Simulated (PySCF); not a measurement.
Species: BMe2(nacnacH), C5H11BN2.
Structure used (PBE0-D3(BJ)/def2-SVP), in Å, numbered top down from 1:
```
atom  x, y, z in Å
B1     0.5067   -0.0111    0.3770
C2     0.4606   -0.0317    1.9967
H3    -0.5697   -0.0092    2.3921
H4     0.9985    0.8302    2.4301
H5     0.9496   -0.9337    2.4061
C6     2.0104   -0.0138   -0.2277
H7     2.0229   -0.0108   -1.3316
H8     2.5843   -0.8967    0.1061
H9     2.5837    0.8684    0.1094
N10   -0.2922    1.2402   -0.1712
C11   -1.3491    1.2189   -0.9462
C12   -1.9402    0.0347   -1.3943
C13   -1.3690   -1.1713   -0.9814
N14   -0.3141   -1.2314   -0.2053
H15    0.0520    2.1563    0.0925
H16   -1.7813    2.1812   -1.2472
H17   -2.8180    0.0514   -2.0354
H18   -1.8151   -2.1175   -1.3119
H19    0.0172   -2.1606    0.0267
```

The calculation used PySCF 2.14.0, density-fitted response routines, TDDFT CAM-B3LYP/def2-SVPD, vertical, gas phase, core orbitals frozen in the response.

Ground-to-excited transition dipoles (e·a0, same axes as the geometry; the sign carries no meaning), for the states with f of 0.002 or more among the lowest 9:

```tsv
state	E (hartree)	μx	μy	μz
S1	0.1337	-0.007	-0.852	-0.012
S4	0.2262	0.273	0.004	-0.379
S5	0.2298	-0.007	-0.739	-0.010
S9	0.2579	-0.807	0.014	-0.583
```

Question: Work out the oscillator strengths.

Answer: f = (2/3) ΔE |μ|² with ΔE in hartree (27.2114 eV).

```csv
state,|μ|² (au),|μ| (D),f
S1,0.727,2.17,0.065
S4,0.218,1.19,0.033
S5,0.546,1.88,0.084
S9,0.991,2.53,0.170
```

Question: Which bond between heavy atoms lies closest to the direction of the S9 transition dipole?

Answer: N10–C11 and C13–N14, at 2° from it; next B1–N14 and B1–N10 at 51°.

Question: What angle do the transition dipoles of S4 and S5 make?

Answer: |cos θ| = |μa·μb| / (|μa| |μb|) = 0.00, so θ ≈ 90° (taken between 0 and 90°, since the signs are arbitrary).

Question: How is the summed strength of these states shared among x, y and z?

Answer: (2/3) Σ ΔE μα² gives 0.123 for x, 0.148 for y and 0.080 for z, 0.352 in all.

Question: What peak molar absorption coefficient would the strongest computed level give as a lone Gaussian band 0.3 eV wide at half height?

Answer: ε(max) = 2.175×10⁸ f / FWHM, with the width in cm⁻¹. S9: 2.175×10⁸ × 0.1704 / 2420 ≈ 15000 L mol⁻¹ cm⁻¹.

One conformer stands for the species.

Timing: the TDDFT CAM-B3LYP/def2-SVPD run behind this (19 atoms in its input) took 73 s of wall time on one thread of Arm Neoverse V2, with a peak memory of 1.2 GiB. The host was shared with other jobs.
